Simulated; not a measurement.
These are the eigenvalues of the occupied orbitals of an atom or ion with whole-number occupations (eV). All-electron calculation, scalar-relativistic Kohn-Sham, PBE, spin-unpolarised, spherical densities, point nucleus. Program: a radial shooting solver on a logarithmic mesh with Libxc functionals.

| orbital | eigenvalue |
|---|---|
| 1s | -166861.9 |
| 2s | -33343.26 |
| 2p | -25929.41 |
| 3s | -9034.828 |
| 3p | -7042.297 |
| 3d | -5714.492 |
| 4s | -2730.791 |
| 4p | -2084.763 |
| 4d | -1578.367 |
| 4f | -1088.085 |
| 5s | -902.4500 |
| 5p | -687.1100 |
| 5d | -502.0363 |
| 6s | -363.7481 |
| 5f | -325.7662 |
| 6p | -292.7158 |

Which element is it, and in what charge state? The configuration may be excited.

Answer. Z = 106, seaborgium, charge +15: Sg15+ in [Rn] 5f5. The list shows which subshells hold electrons but not how many an open one holds; the 1s level, -6132.1 hartree, gives Z - s = 110.7 by -(Z - s)^2/2, which with screening and relativity narrows Z to a few neighbours, and the depths of the outer levels then fix element, charge and occupations together.

The run behind this took 0.2 s on one thread of Arm Neoverse V2. The host was shared, so the time is rough.
